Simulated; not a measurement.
Values are calculated unless marked as measured or tabulated.
All-electron atom: Db7+ in [Hg] 5f12 6p5.75 6f0.25 (fractional occupations, a model configuration).

Level of theory: Dirac Kohn-Sham, LDA (Slater exchange, Perdew-Wang correlation), spin-unpolarised, spherical densities, finite nucleus; open shells are shared between the two j in proportion to 2j + 1; Fermi nuclear charge, rms radius 5.96 fm (estimated from 0.836 A^(1/3) + 0.57 fm) (a radial shooting solver on a logarithmic mesh with Libxc functionals).

Energy parts (Ry):
| part | energy |
|---|---|
| total | -79375.2508 |
| kinetic | 106124.6294 |
| electron-nucleus | -212520.3660 |
| Hartree | 28208.6598 |
| exchange-correlation | -1188.1740 |

Orbitals (lengths in bohr, moments of r in powers of bohr; <r^-3> diverges for s and p1/2):
| orbital | occ. | eigenvalue (Ry) | <1/r> | <r^4> | <r^-3> |
|---|---|---|---|---|---|
| 1s1/2 | 2 | -11837.90 | 159.0 | 9.366e-08 | - |
| 2s1/2 | 2 | -2338.528 | 41.64 | 0.00001176 | - |
| 2p1/2 | 2 | -2271.542 | 41.88 | 6.352e-06 | - |
| 2p3/2 | 4 | -1715.657 | 26.61 | 0.00001577 | 57740 |
| 3s1/2 | 2 | -619.9269 | 14.84 | 0.0004192 | - |
| 3p1/2 | 2 | -587.9009 | 14.81 | 0.0003438 | - |
| 3p3/2 | 4 | -455.5086 | 10.74 | 0.0006630 | 15200 |
| 3d3/2 | 4 | -405.0341 | 10.65 | 0.0004049 | 2742 |
| 3d5/2 | 6 | -380.6462 | 9.960 | 0.0004823 | 1928 |
| 4s1/2 | 2 | -175.3014 | 6.356 | 0.008019 | - |
| 4p1/2 | 2 | -160.0337 | 6.264 | 0.007849 | - |
| 4p3/2 | 4 | -123.2885 | 4.869 | 0.01394 | 4310 |
| 4d3/2 | 4 | -99.26376 | 4.702 | 0.01357 | 751.4 |
| 4d5/2 | 6 | -92.94959 | 4.458 | 0.01570 | 510.9 |
| 4f5/2 | 6 | -61.28443 | 4.234 | 0.01372 | 135.7 |
| 4f7/2 | 8 | -59.47989 | 4.142 | 0.01468 | 124.4 |
| 5s1/2 | 2 | -47.66806 | 2.921 | 0.1230 | - |
| 5p1/2 | 2 | -41.11003 | 2.814 | 0.1380 | - |
| 5p3/2 | 4 | -31.07018 | 2.274 | 0.2469 | 1171 |
| 5d3/2 | 4 | -21.45550 | 2.064 | 0.3507 | 179.8 |
| 5d5/2 | 6 | -19.97889 | 1.964 | 0.4110 | 119.7 |
| 6s1/2 | 2 | -13.00589 | 1.277 | 2.315 | - |
| 6p1/2 | 1.91667 | -10.79416 | 1.174 | 3.143 | - |
| 5f5/2 | 5.14286 | -8.98053 | 1.552 | 1.154 | 21.15 |
| 6p3/2 | 3.83333 | -8.79195 | 0.9649 | 5.792 | 228.0 |
| 5f7/2 | 6.85714 | -8.70986 | 1.514 | 1.263 | 19.02 |
| 6f5/2 | 0.107143 | -3.40914 | 0.5169 | 64.90 | 2.446 |
| 6f7/2 | 0.142857 | -3.37757 | 0.5116 | 67.90 | 2.283 |

The highest occupied level is 6f7/2 at -45.954 eV. The electron density at the nucleus is 1.869e+07 e/bohr^3. The density falls to 0.001 e/bohr^3 at r = 3.01 bohr.

Timing: the calculation behind this took 0.16 s on one thread (processor not recorded).
